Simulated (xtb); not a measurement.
xtb input (GFN1-xTB):

```bash
xtb mol.xyz --gfn 1 --opt tight --chrg 0 --uhf 1
```
mol.xyz:
```
3

La     0.11213516    -0.10382619     0.13943603
O      1.06146195     0.53346700    -1.54983025
O     -1.86042500     0.20629463     0.55634853
```

From its output:

```
[ERROR] Program stopped due to fatal error
-5- Geometry optimization failed
-4- xtb_geoopt: Trying to recover from failed geometry optimization
-3- xtb_geoopt: Geometry optimization did not converge
-2- optimizer_ancopt: Could not relax/optimize structure
-1- optimizer_relax: |grad| > 500, something is totally wrong!
########################################################################
```

The run did not converge; its last values are not results.
